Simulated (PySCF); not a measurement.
## Cm: ionisation energy

Cm [Rn] 5f7 6d1 7s2 (9D) → Cm⁺ [Rn] 5f7 7s2 (8S), as a difference of total energies. Computed with PySCF 2.14 in ANO-RCC-VTZP (9s8p6d4f2g1h, 120 functions), with the spin-free X2C one-electron Hamiltonian (Gaussian nucleus). Correlated levels: valence: [Xe] 4f14 5d10 frozen. The calculations carry no spin-orbit coupling.

```csv
method,ionisation energy (eV),plus first-order spin-orbit estimate,error of that sum (eV)
UHF,5.131,5.486,-0.506
MP2 (valence),5.552,5.907,-0.085
SCS-MP2 (valence),5.368,5.723,-0.269
CCSD (valence),5.589,5.944,-0.048
CCSD(T) (valence),5.632,5.986,-0.006
```

Reference: 5.992 eV (measured; NIST Atomic Spectra Database, ionization energies).

A first-order spin-orbit estimate (lowest level to lowest level, LS coupling) adds 0.355 eV.

Errors of the correlated levels include the incompleteness of this basis and the frozen core.
